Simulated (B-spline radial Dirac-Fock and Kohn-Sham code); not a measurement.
Model: relaxed Dirac-Fock hole states (ΔSCF) with Breit and QED corrections and a finite nucleus. Program: an atomic code on a B-spline grid. Free atoms and ions in their tabulated ground configurations, energies from the vacuum level.

Question: Order these levels by binding energy, lowest first.
A. Zn⁴⁺ 3p1/2
B. Mo⁺ 3d3/2
C. Cf⁷⁺ 6s
D. Bh⁷⁺ 5f7/2
E. Pb⁺ 5p3/2
F. Cu⁶⁺ 3d

Answer: E (101.9 eV), D (129.7 eV), F (134.3 eV), C (162.4 eV), A (168.8 eV), B (245.6 eV).

Values without a named source are computed, but for edge energies of neutral atoms, which are taken from tables.
